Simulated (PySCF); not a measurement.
## Computed properties of fluoro(prop-1-en-2-yloxy)borinic acid (C₃H₆BFO₂), SMILES C=C(C)OB(O)F

C3H6BFO2, SMILES C=C(C)OB(O)F. Coordinates come from a ωB97X-D3(BJ)/def2-SVP optimisation. The values are those of a single conformer. All values are computed for the isolated molecule unless a solvent is named; none is compared with measurement here.

**Structure.** All 33 harmonic modes at ωB97X-D3(BJ)/def2-SVP (PySCF) are real, so it is a minimum. With heavy atoms numbered as in [CH2:1]=[C:2]([CH3:3])[O:4][B:5]([OH:6])[F:7], the shortest bond between them is C1–C2 at 1.335 Å and the longest C2–C3 at 1.499 Å.

**Vibrations.** The strongest infrared lines (harmonic, unscaled, degenerate partners summed) lie at 1502 cm⁻¹ (903 km/mol, B 71 %, O 26 %), 1448 cm⁻¹ (184 km/mol, B 37 %, H 33 %, C 14 %, O 11 %), 1428 cm⁻¹ (135 km/mol, H 39 %, B 28 %, C 23 %). The softest mode is at 31 cm⁻¹ and the zero-point energy is 61.7 kcal/mol.

**Electronic structure.** ωB97X/def2-TZVP (PySCF) places the frontier levels at -9.37 and 2.55 eV, a gap of 11.92 eV, and gives a dipole moment of 0.62 D and a mean polarisability of 56.4 bohr³. PBE/def2-TZVP (PySCF) at the same geometry gives -5.83 and -0.66 eV, so its gap is 6.75 eV narrower. An orbital gap is neither the optical nor the fundamental gap.

**Excitations.** TDA-B3LYP/def2-SVPD (PySCF) has S1 at 5.85 eV (212 nm, f = 0.004, weak); the most intense of the 10 singlets computed lies at 6.81 eV (f = 0.21). T1 (TDA) is at 4.30 eV, 1.55 eV under S1. TDA-PBE/def2-SVPD (PySCF) puts S1 at 5.28 eV. No vertical singlet excitation falls in the visible range (under 3.1 eV).

**NMR.** GIAO shifts at HF/pcSseg-1 (PySCF) (non-relativistic, atoms alike by connectivity averaged): ¹³C from 24.7 to 163.5 ppm against TMS; ¹H from 2.2 to 5.0 ppm against TMS; ¹⁹F at -99.3 ppm against CFCl3; ¹¹B at 5.5 ppm against BF3.
